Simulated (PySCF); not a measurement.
In(H)3(NH3) (H6InN), SMILES N.[InH3] (of its parts, which are bonded in the computed structure), neutral, multiplicity 1.

Geometry: PBE0-D3(BJ)/def2-TZVP. The def2 effective core potentials stand for the cores of In; spin–orbit coupling is left out.

Level of theory: PBE/def2-TZVPD run with PySCF.

Symmetry labels are those of the subgroup Cs that the program uses (full group C3v).

Computed valence orbital energies around the gap with their symmetry:
```json
[
 {"orbital": "HOMO−7", "symmetry": "A\"", "energy (eV)": "-17.47"},
 {"orbital": "HOMO−6", "symmetry": "A'", "energy (eV)": "-17.47"},
 {"orbital": "HOMO−5", "symmetry": "A\"", "energy (eV)": "-13.18"},
 {"orbital": "HOMO−4", "symmetry": "A'", "energy (eV)": "-13.18"},
 {"orbital": "HOMO−3", "symmetry": "A'", "energy (eV)": "-10.43"},
 {"orbital": "HOMO−2", "symmetry": "A'", "energy (eV)": "-7.89"},
 {"orbital": "HOMO−1", "symmetry": "A'", "energy (eV)": "-6.14"},
 {"orbital": "HOMO", "symmetry": "A\"", "energy (eV)": "-6.14"},
 {"orbital": "LUMO", "symmetry": "A'", "energy (eV)": "-1.50"},
 {"orbital": "LUMO+1", "symmetry": "A'", "energy (eV)": "-0.05"},
 {"orbital": "LUMO+2", "symmetry": "A'", "energy (eV)": "0.09"},
 {"orbital": "LUMO+3", "symmetry": "A\"", "energy (eV)": "0.41"}
]
```
